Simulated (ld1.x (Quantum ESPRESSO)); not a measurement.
**Plane-wave convergence, ultrasoft potential for hydrogen**

* Element: hydrogen
* Generator: ld1.x (Quantum ESPRESSO) 7.5
* Type: ultrasoft
* Functional: BLYP
* Relativity: scalar-relativistic
* Frozen core: none
* Valence charge: 1
* Reference configuration: 1s1
* Partial waves: 1s (bound): rcut 0.75, rcutus 1.00 bohr; 1s channel at 1 Ry: rcut 0.75, rcutus 1.00 bohr; 2p channel at 0.05 Ry: rcut 0.85, rcutus 0.95 bohr; 2p channel at 2 Ry: rcut 0.85, rcutus 0.95 bohr
* Local potential: all-electron potential smoothed inside 0.80 bohr (lloc = -1)
* Core correction: none
* Augmentation charge: built from norm-conserving waves at rcut, not smoothed further

The pseudo-atom Hamiltonian at the reference potential is diagonalised in spherical Bessel functions j_l(qr) that vanish at 20 bohr, with q² up to the cutoff. All-electron valence levels (Ry): 1s -0.4801.

**Question.** How do the lowest levels (Ry) of each channel move with the cutoff, and are there ghosts?

**Answer.**

| cutoff (Ry) | s #1 | s #2 | p #1 | d #1 | f #1 | Σ f·Δε (mRy) |
| --- | --- | --- | --- | --- | --- | --- |
| 8 | -0.4299 | 0.0048 | 0.0223 | 0.0737 | 0.1183 | 50.2 |
| 12 | -0.4547 | 0.0034 | 0.0222 | 0.0737 | 0.1182 | 25.3 |
| 18 | -0.4705 | 0.0025 | 0.0222 | 0.0737 | 0.1182 | 9.5 |
| 25 | -0.4762 | 0.0022 | 0.0222 | 0.0737 | 0.1182 | 3.9 |
| 35 | -0.4793 | 0.0021 | 0.0222 | 0.0737 | 0.1182 | 0.8 |
| 45 | -0.4799 | 0.0020 | 0.0222 | 0.0737 | 0.1182 | 0.1 |
| 400 | -0.4800 | 0.0020 | 0.0222 | 0.0737 | 0.1182 | 0.0 |

Result: no extra level below or beside the all-electron valence levels (s, p, d, f tested); 10 mRy is reached at 18 Ry and 1 mRy at 35 Ry.

Time and hardware: the run behind this took 0.48 s on one thread (processor not recorded).
